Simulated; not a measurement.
Reactions of CH₅BS (`CBS`).

Program: an electronic-structure code. Geometries: PBE0-D4/def2-TZVP. ΔE: electronic, gas phase. CCSD(T)/CBS is the MP2 limit (def2-TZVPP, def2-QZVPP) plus CCSD(T) − MP2 in def2-TZVPP, frozen cores. This one scheme is used for every species, atoms too. Functionals use def2-TZVPP. No spin–orbit coupling; open shells (•) take unrestricted orbitals. Spin–orbit coupling would lower the free atoms: a little for Cl. Elements past krypton have def2 core potentials. For In, Sn outer-core shells are correlated without core-valence functions, so the limit isn't a true one: a few kJ/mol of doubt a bond, and 10 to 20 or more in all where bonds break to atoms. Each species was taken in one conformer, which may not be the lowest.

```json
{"reaction": "`CBS` + `[NH2][Sn][OH]` → `C[O][Sn][NH2]` + `BS`", "HF/CBS(def2) (eV)": "0.98", "PBE-D4 (eV)": "1.05", "CCSD/CBS(def2) (eV)": "1.07"}
{"reaction": "`CBS` + `[AlH2][SH]` → `[AlH2][S]BS` + CH₄", "HF/CBS(def2) (eV)": "-0.44", "PBE-D4 (eV)": "-0.66", "CCSD/CBS(def2) (eV)": "-0.56"}
{"reaction": "`CBS` + `NB(O)F` → `CB(N)S` + `OBF`", "HF/CBS(def2) (eV)": "-0.06", "PBE-D4 (eV)": "-0.16", "CCSD/CBS(def2) (eV)": "-0.13"}
{"reaction": "`CBS` + H₂O → `CBO` + H₂S", "HF/CBS(def2) (eV)": "-0.67", "PBE-D4 (eV)": "-0.44", "CCSD/CBS(def2) (eV)": "-0.50"}
{"reaction": "`CBS` + `C[O][In]([OH])[SH]` → `C[O][In]([SH])[O]C` + `BS`", "HF/CBS(def2) (eV)": "1.04", "PBE-D4 (eV)": "1.14", "CCSD/CBS(def2) (eV)": "1.15"}
{"reaction": "`CBS` + `N[SiH](O)F` → `CBO[SiH](N)F` + H₂S", "HF/CBS(def2) (eV)": "-0.62", "PBE-D4 (eV)": "-0.33", "CCSD/CBS(def2) (eV)": "-0.46"}
{"reaction": "`CBS` + `CSSB(O)O` → `OB(O)BS` + `CSSC`", "HF/CBS(def2) (eV)": "1.33", "PBE-D4 (eV)": "1.30", "CCSD/CBS(def2) (eV)": "1.31"}
{"reaction": "`CBS` + Cl• → `C[B]S`• + HCl", "HF/CBS(def2) (eV)": "0.42", "PBE-D4 (eV)": "-0.13", "CCSD/CBS(def2) (eV)": "0.12"}
```

Question: Give the CCSD(T)/CBS values in the same order. (Estimate.)

Answer: the program gave: 1.06, -0.61, -0.15, -0.47, 1.15, -0.43, 1.32, 0.07 eV.

Largest T1 diagnostic: 0.017, for `C[O][Sn][NH2]`.

Wall-clock times of runs on species here (2 to 13 atoms): PBE-D4/def2-TZVPP single point (22 runs), 0.2 to 8 s each on 2 to 4 threads, plus one NVIDIA H100 GPU for 2 of the runs; PBE0-D4/def2-TZVP vibrational analysis (20 runs), 0.8 s to 9.3 min each on 2 to 4 threads, plus one NVIDIA H100 GPU for one of the runs. They ran on various AMD EPYC and Arm Neoverse processors (where recorded). Some hosts and some GPUs were shared with other jobs. The program was a development build.
